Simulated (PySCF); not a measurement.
PySCF input file for BClH, SMILES [BH]Cl, multiplicity 2, ωB97X/def2-TZVPD. Geometry: PBE0-D3(BJ)/def2-TZVPD. The isomer is the one that the SMILES or the coordinates give; other isomers of the formula were not compared.

```python
import numpy as np
from pyscf import gto, scf, dft, lo
from pyscf.data import radii
from pyscf.prop.polarizability import uks as pol

mol = gto.M(
    atom='''
    B    -0.20350650   -1.21864460    0.00000000
    Cl    0.01894496    0.47628063    0.00000000
    H     0.69546812   -2.00354769    0.00000000
    ''',
    basis='def2-TZVPD',
    charge=0,
    spin=1,
    max_memory=1600,
    verbose=4,
)
mf = dft.UKS(mol, xc='wb97x').density_fit(auxbasis='def2-universal-jkfit')
mf.grids.level = 3
mf.conv_tol = 1e-10
mf.max_cycle = 100
mf.kernel()
fine, coarse = mf.grids, dft.Grids(mol).set(level=1).build(with_non0tab=True)
for _ in range(3):  # follow internal instabilities
    mf.grids = coarse
    mo, _, stable, _ = mf.stability(return_status=True, nroots=4)
    mf.grids = fine
    if stable:
        break
    mf.kernel(mf.make_rdm1(mo, mf.mo_occ))
mf.analyze()

# [left out here: the lines that compute and print the populations, bond orders and multipoles]
```

Program output:

```
PySCF version 2.14.0

[INPUT] verbose = 4
[INPUT] num. atoms = 3
[INPUT] num. electrons = 23
[INPUT] charge = 0
[INPUT] spin (= nelec alpha-beta = 2S) = 1
[INPUT] symmetry False subgroup None
[INPUT] Mole.unit = angstrom
[INPUT] Symbol           X                Y                Z      unit          X                Y                Z       unit  Magmom
[INPUT]  1 B     -0.203506500000  -1.218644600000   0.000000000000 AA   -0.384571549569  -2.302904537180   0.000000000000 Bohr   0.0
[INPUT]  2 Cl     0.018944960000   0.476280630000   0.000000000000 AA    0.035800785841   0.900039949135   0.000000000000 Bohr   0.0
[INPUT]  3 H      0.695468120000  -2.003547690000   0.000000000000 AA    1.314244275166  -3.786156411605   0.000000000000 Bohr   0.0

nuclear repulsion = 32.0292835120412
number of shells = 34
number of NR pGTOs = 135
number of NR cGTOs = 92
basis = def2-TZVPD
ecp = {}


******** <class 'pyscf.df.df_jk.DFUKS'> ********
method = DFUKS
initial guess = minao
damping factor = 0
level_shift factor = 0
DIIS = <class 'pyscf.scf.diis.CDIIS'>
diis_start_cycle = 1
diis_space = 8
diis_damp = 0
SCF conv_tol = 1e-10
SCF conv_tol_grad = None
SCF max_cycles = 100
direct_scf = False
number electrons alpha = 12  beta = 11
XC library pyscf.dft.libxc version 7.1.2
    S. Lehtola, C. Steigemann, M. J. T. Oliveira, and M. A. L. Marques,  SoftwareX 7, 1–5 (2018)
XC functionals = wb97x
    J.-D. Chai and M. Head-Gordon,  J. Chem. Phys. 128, 084106 (2008)
radial grids:
    Treutler-Ahlrichs [JCP 102, 346 (1995); DOI:10.1063/1.469408] (M4) radial grids

becke partition: Becke, JCP 88, 2547 (1988); DOI:10.1063/1.454033
pruning grids: <function nwchem_prune>
grids dens level: 3
symmetrized grids: False
atomic radii adjust function: <function treutler_atomic_radii_adjust>
small_rho_cutoff = 0
Set gradient conv threshold to 1e-05
tot grids = 42736
******** <class 'pyscf.df.df.DF'> ********
auxbasis = def2-universal-jkfit
Create RSH-DF object <pyscf.df.df.DF object> for omega=0.3
******** <class 'pyscf.df.df.DF'> ********
auxbasis = auxmol.basis = def2-universal-jkfit
init E= -485.677918717818
  alpha nocc = 12  HOMO = -0.114880581888059  LUMO = -0.0337453766322078
  beta  nocc = 11  HOMO = -0.436536610277273  LUMO = -0.114880581888059

WARN: HOMO -0.114880581888059 >= LUMO -0.114880581888059

cycle= 1 E= -485.574936563507  delta_E= 0.103  |g|= 0.176  |ddm|= 0.884
  alpha nocc = 12  HOMO = -0.326936080146304  LUMO = -0.00789922573761359
  beta  nocc = 11  HOMO = -0.444174098168173  LUMO = -0.0373538085993594
  HOMO = -0.326936080146  LUMO = -0.0373538085994  gap/eV = 7.87993
cycle= 2 E= -485.594032049844  delta_E= -0.0191  |g|= 0.132  |ddm|= 0.272
  alpha nocc = 12  HOMO = -0.307104939909674  LUMO = 0.0202826680110206
  beta  nocc = 11  HOMO = -0.460032215708823  LUMO = -0.00734572579154147
  HOMO = -0.30710493991  LUMO = -0.00734572579154  gap/eV = 8.15686
cycle= 3 E= -485.603609115552  delta_E= -0.00958  |g|= 0.0247  |ddm|= 0.106
  alpha nocc = 12  HOMO = -0.307307045594378  LUMO = 0.0260759873457133
  beta  nocc = 11  HOMO = -0.454783484387094  LUMO = -0.00329492805306586
  HOMO = -0.307307045594  LUMO = -0.00329492805307  gap/eV = 8.27259
cycle= 4 E= -485.604457207955  delta_E= -0.000848  |g|= 0.00926  |ddm|= 0.0462
  alpha nocc = 12  HOMO = -0.309912890395086  LUMO = 0.0256674585456231
  beta  nocc = 11  HOMO = -0.454886414264358  LUMO = -0.00487518947661059
  HOMO = -0.309912890395  LUMO = -0.00487518947661  gap/eV = 8.30050
cycle= 5 E= -485.604625342409  delta_E= -0.000168  |g|= 0.00309  |ddm|= 0.0229
  alpha nocc = 12  HOMO = -0.310062275432553  LUMO = 0.0256851663056601
  beta  nocc = 11  HOMO = -0.454439610278931  LUMO = -0.00548185499415865
  HOMO = -0.310062275433  LUMO = -0.00548185499416  gap/eV = 8.28806
cycle= 6 E= -485.604646538263  delta_E= -2.12e-05  |g|= 0.00116  |ddm|= 0.00795
  alpha nocc = 12  HOMO = -0.31009591667728  LUMO = 0.0257992720126339
  beta  nocc = 11  HOMO = -0.454665423446865  LUMO = -0.00531681934576511
  HOMO = -0.310095916677  LUMO = -0.00531681934577  gap/eV = 8.29346
cycle= 7 E= -485.604649167446  delta_E= -2.63e-06  |g|= 0.00032  |ddm|= 0.00283
  alpha nocc = 12  HOMO = -0.310067752967896  LUMO = 0.0259072517924501
  beta  nocc = 11  HOMO = -0.454595339020679  LUMO = -0.00519725690985595
  HOMO = -0.310067752968  LUMO = -0.00519725690986  gap/eV = 8.29595
cycle= 8 E= -485.604649371833  delta_E= -2.04e-07  |g|= 8.37e-05  |ddm|= 0.000848
  alpha nocc = 12  HOMO = -0.310075752020381  LUMO = 0.0258971336121441
  beta  nocc = 11  HOMO = -0.454619194804595  LUMO = -0.00521915706703879
  HOMO = -0.31007575202  LUMO = -0.00521915706704  gap/eV = 8.29557
cycle= 9 E= -485.604649386783  delta_E= -1.49e-08  |g|= 2.64e-05  |ddm|= 0.000186
  alpha nocc = 12  HOMO = -0.310071745977815  LUMO = 0.0259026959732225
  beta  nocc = 11  HOMO = -0.45461843938805  LUMO = -0.00520958867539179
  HOMO = -0.310071745978  LUMO = -0.00520958867539  gap/eV = 8.29572
[...]
spin_pop of  0 B 3px       0.00043
spin_pop of  0 B 3py       0.00078
spin_pop of  0 B 3pz       0.00024
spin_pop of  0 B 4px      -0.00002
spin_pop of  0 B 4py      -0.00002
spin_pop of  0 B 4pz      -0.00001
spin_pop of  0 B 3dxy     -0.00041
spin_pop of  0 B 3dyz      0.00005
spin_pop of  0 B 3dz^2     0.00062
spin_pop of  0 B 3dxz     -0.00006
spin_pop of  0 B 3dx2-y2   -0.00008
spin_pop of  0 B 4dxy     -0.00007
spin_pop of  0 B 4dyz     -0.00000
spin_pop of  0 B 4dz^2     0.00001
spin_pop of  0 B 4dxz      0.00000
spin_pop of  0 B 4dx2-y2   -0.00006
spin_pop of  0 B 5dxy      0.00102
spin_pop of  0 B 5dyz      0.00002
spin_pop of  0 B 5dz^2     0.00002
spin_pop of  0 B 5dxz     -0.00000
spin_pop of  0 B 5dx2-y2    0.00009
spin_pop of  0 B 4f-3     -0.00006
spin_pop of  0 B 4f-2     -0.00000
spin_pop of  0 B 4f-1      0.00003
spin_pop of  0 B 4f+0      0.00002
spin_pop of  0 B 4f+1      0.00008
spin_pop of  0 B 4f+2     -0.00001
spin_pop of  0 B 4f+3      0.00001
spin_pop of  1 Cl 1s       -0.00000
spin_pop of  1 Cl 2s        0.00000
spin_pop of  1 Cl 3s        0.00060
spin_pop of  1 Cl 4s        0.00088
spin_pop of  1 Cl 5s        0.00045
spin_pop of  1 Cl 6s        0.00020
spin_pop of  1 Cl 2px       0.00000
spin_pop of  1 Cl 2py      -0.00000
spin_pop of  1 Cl 2pz      -0.00000
spin_pop of  1 Cl 3px       0.07723
spin_pop of  1 Cl 3py      -0.00699
spin_pop of  1 Cl 3pz      -0.01276
spin_pop of  1 Cl 4px       0.00156
spin_pop of  1 Cl 4py       0.00026
spin_pop of  1 Cl 4pz       0.00009
spin_pop of  1 Cl 5px       0.00016
spin_pop of  1 Cl 5py       0.00018
spin_pop of  1 Cl 5pz      -0.00000
spin_pop of  1 Cl 6px       0.00012
spin_pop of  1 Cl 6py       0.00010
spin_pop of  1 Cl 6pz      -0.00001
spin_pop of  1 Cl 7px       0.00003
spin_pop of  1 Cl 7py       0.00005
spin_pop of  1 Cl 7pz      -0.00000
spin_pop of  1 Cl 3dxy      0.00151
spin_pop of  1 Cl 3dyz      0.00004
spin_pop of  1 Cl 3dz^2    -0.00010
spin_pop of  1 Cl 3dxz      0.00001
spin_pop of  1 Cl 3dx2-y2    0.00066
spin_pop of  1 Cl 4dxy     -0.00004
spin_pop of  1 Cl 4dyz     -0.00001
spin_pop of  1 Cl 4dz^2     0.00004
spin_pop of  1 Cl 4dxz      0.00000
spin_pop of  1 Cl 4dx2-y2    0.00004
spin_pop of  1 Cl 5dxy      0.00024
spin_pop of  1 Cl 5dyz      0.00001
spin_pop of  1 Cl 5dz^2     0.00001
spin_pop of  1 Cl 5dxz     -0.00000
spin_pop of  1 Cl 5dx2-y2    0.00001
spin_pop of  1 Cl 4f-3      0.00001
spin_pop of  1 Cl 4f-2      0.00000
spin_pop of  1 Cl 4f-1      0.00004
spin_pop of  1 Cl 4f+0      0.00001
spin_pop of  1 Cl 4f+1      0.00000
spin_pop of  1 Cl 4f+2     -0.00001
spin_pop of  1 Cl 4f+3      0.00001
spin_pop of  2 H 1s        0.01934
spin_pop of  2 H 2s        0.00106
spin_pop of  2 H 3s        0.00008
spin_pop of  2 H 2px      -0.00029
spin_pop of  2 H 2py       0.00025
spin_pop of  2 H 2pz       0.00003
spin_pop of  2 H 3px       0.00019
spin_pop of  2 H 3py       0.00008
spin_pop of  2 H 3pz       0.00004
 ** Mulliken Spin Density (per atom)  **
spin density of  0 B =      0.91459
spin density of  1 Cl =      0.06464
spin density of  2 H =      0.02078
 ** Mulliken pop alpha/beta on meta-lowdin orthogonal AOs **
 ** Mulliken pop       alpha | beta **
pop of  0 B 1s        0.99991 | 0.99987
pop of  0 B 2s        0.66652 | 0.42694
pop of  0 B 3s        0.00723 | 0.00266
pop of  0 B 4s        0.00011 | 0.00004
pop of  0 B 5s        0.00007 | 0.00005
pop of  0 B 6s        0.00010 | 0.00005
pop of  0 B 2px       0.76472 | 0.16009
pop of  0 B 2py       0.41277 | 0.36206
pop of  0 B 2pz       0.10652 | 0.09424
pop of  0 B 3px       0.00246 | 0.00204
pop of  0 B 3py       0.00651 | 0.00573
pop of  0 B 3pz       0.00068 | 0.00043
pop of  0 B 4px       0.00013 | 0.00014
pop of  0 B 4py       0.00027 | 0.00029
pop of  0 B 4pz       0.00009 | 0.00009
pop of  0 B 3dxy      0.00126 | 0.00168
pop of  0 B 3dyz      0.00158 | 0.00153
pop of  0 B 3dz^2     0.00135 | 0.00073
pop of  0 B 3dxz      0.00006 | 0.00012
pop of  0 B 3dx2-y2    0.00199 | 0.00208
pop of  0 B 4dxy      0.00018 | 0.00025
pop of  0 B 4dyz      0.00002 | 0.00002
pop of  0 B 4dz^2     0.00007 | 0.00006
pop of  0 B 4dxz      0.00000 | 0.00000
pop of  0 B 4dx2-y2    0.00004 | 0.00010
pop of  0 B 5dxy      0.00110 | 0.00008
pop of  0 B 5dyz      0.00014 | 0.00011
pop of  0 B 5dz^2     0.00005 | 0.00003
pop of  0 B 5dxz      0.00000 | 0.00000
pop of  0 B 5dx2-y2    0.00014 | 0.00005
pop of  0 B 4f-3      0.00042 | 0.00048
pop of  0 B 4f-2      0.00000 | 0.00000
pop of  0 B 4f-1      0.00021 | 0.00018
pop of  0 B 4f+0      0.00010 | 0.00008
pop of  0 B 4f+1      0.00015 | 0.00007
pop of  0 B 4f+2      0.00010 | 0.00011
pop of  0 B 4f+3      0.00044 | 0.00043
pop of  1 Cl 1s        0.99999 | 0.99999
pop of  1 Cl 2s        0.99987 | 0.99987
pop of  1 Cl 3s        0.89102 | 0.89042
pop of  1 Cl 4s        0.00276 | 0.00188
pop of  1 Cl 5s        0.00061 | 0.00015
pop of  1 Cl 6s        0.00022 | 0.00002
pop of  1 Cl 2px       0.99997 | 0.99996
pop of  1 Cl 2py       0.99996 | 0.99996
pop of  1 Cl 2pz       0.99996 | 0.99996
pop of  1 Cl 3px       0.98281 | 0.90558
pop of  1 Cl 3py       0.74044 | 0.74743
pop of  1 Cl 3pz       0.88781 | 0.90057
pop of  1 Cl 4px       0.00256 | 0.00100
pop of  1 Cl 4py       0.00257 | 0.00231
pop of  1 Cl 4pz       0.00045 | 0.00036
pop of  1 Cl 5px       0.00023 | 0.00008
pop of  1 Cl 5py       0.00023 | 0.00005
pop of  1 Cl 5pz       0.00009 | 0.00009
pop of  1 Cl 6px       0.00019 | 0.00006
pop of  1 Cl 6py       0.00019 | 0.00010
pop of  1 Cl 6pz       0.00006 | 0.00007
pop of  1 Cl 7px       0.00004 | 0.00001
pop of  1 Cl 7py       0.00014 | 0.00009
pop of  1 Cl 7pz       0.00001 | 0.00001
pop of  1 Cl 3dxy      0.00339 | 0.00188
pop of  1 Cl 3dyz      0.00194 | 0.00190
pop of  1 Cl 3dz^2     0.00156 | 0.00165
pop of  1 Cl 3dxz      0.00003 | 0.00001
pop of  1 Cl 3dx2-y2    0.00543 | 0.00476
pop of  1 Cl 4dxy      0.00012 | 0.00016
pop of  1 Cl 4dyz      0.00001 | 0.00001
pop of  1 Cl 4dz^2     0.00009 | 0.00005
pop of  1 Cl 4dxz      0.00000 | 0.00000
pop of  1 Cl 4dx2-y2    0.00025 | 0.00021
pop of  1 Cl 5dxy      0.00032 | 0.00007
pop of  1 Cl 5dyz      0.00004 | 0.00002
pop of  1 Cl 5dz^2     0.00004 | 0.00003
pop of  1 Cl 5dxz      0.00000 | 0.00000
pop of  1 Cl 5dx2-y2    0.00010 | 0.00009
pop of  1 Cl 4f-3      0.00031 | 0.00030
pop of  1 Cl 4f-2      0.00001 | 0.00000
pop of  1 Cl 4f-1      0.00017 | 0.00013
pop of  1 Cl 4f+0      0.00005 | 0.00004
pop of  1 Cl 4f+1      0.00001 | 0.00000
pop of  1 Cl 4f+2      0.00009 | 0.00010
pop of  1 Cl 4f+3      0.00016 | 0.00015
pop of  2 H 1s        0.49017 | 0.47083
pop of  2 H 2s        0.00298 | 0.00192
pop of  2 H 3s        0.00065 | 0.00057
pop of  2 H 2px       0.00037 | 0.00066
pop of  2 H 2py       0.00103 | 0.00078
pop of  2 H 2pz       0.00007 | 0.00004
pop of  2 H 3px       0.00034 | 0.00015
pop of  2 H 3py       0.00055 | 0.00047
pop of  2 H 3pz       0.00012 | 0.00007
In total            12.00000 | 11.00000
 [note: PySCF takes these on meta-Lowdin orbitals]
 ** Mulliken atomic charges   ( Nelec_alpha | Nelec_beta ) **
charge of  0B =     -0.04037  (     2.97748      2.06289 )
charge of  1Cl =      0.01214  (     8.52625      8.46161 )
charge of  2H =      0.02823  (     0.49627      0.47550 )
Dipole moment(X, Y, Z, Debye):  0.50689, -0.13710, -0.00000
Mulliken charges [ 0.1567 -0.1557 -0.001 ] spin [0.9042 0.0735 0.0223]
lowdin charges [-0.4876  0.5524 -0.0648] spin [0.7463 0.1667 0.087 ]
meta_lowdin charges [-0.0404  0.0121  0.0282] spin [0.9146 0.0646 0.0208]
bond order B1-Cl2: Mayer 1.314, Wiberg (Lowdin) 2.773
bond order B1-H3: Mayer 0.992, Wiberg (Lowdin) 1.065
bond order Cl2-H3: Mayer 0.009, Wiberg (Lowdin) 0.264
dipole / D [ 0.5069 -0.1371 -0.    ] traceless quadrupole (Buckingham) / D A [[-1.7461 -1.4133 -0.    ]
 [-1.4133  0.393   0.    ]
 [-0.      0.      1.3531]]
ESP charges [-0.0966  0.0166  0.08  ]
Isotropic polarizability 31.4697055574
Polarizability anisotropy 10.8352121638
 [note: PySCF takes this from the diagonal elements alone; the xy element, 1.40 bohr^3 in this frame, is left out, so the rotation-invariant anisotropy is somewhat larger]
```

The calculation finished and met its thresholds.

Cost: around 30 core-seconds (rough).
